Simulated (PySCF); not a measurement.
How methods differ on the ionisation energy of Bk

Bk [Rn] 5f9 7s2 (high-spin determinant) → Bk⁺ [Rn] 5f9 7s1 (high-spin determinant), as a difference of total energies. Calculation: PySCF 2.14, in cc-pVDZ-X2C; scalar relativity by spin-free X2C-1e. Correlated levels: valence: [Xe] 4f14 5d10 frozen; valence and next inner shell: [Kr] 4d10 4f14 frozen. The calculations carry no spin-orbit coupling.

```tsv
method	ionisation energy (eV)
UHF	4.992
LDA	6.409
PBE	6.134
PBE0	5.989
r2SCAN	5.847
MP2 (valence)	6.050
SCS-MP2 (valence)	6.072
MP2 (valence and next inner shell)	6.090
SCS-MP2 (valence and next inner shell)	6.090
```

Q: How much does correlation contribute at MP2 (valence and next inner shell)?

A: 6.090 − (4.992) = 1.098 eV, measured against UHF.

Errors of the correlated levels include the incompleteness of this basis and the frozen core.

One determinant can mix LS terms or lose the atom's symmetry, so its energy needn't be that of a pure term.

For comparison: 6.198 eV (measured; NIST Atomic Spectra Database, ionization energies).
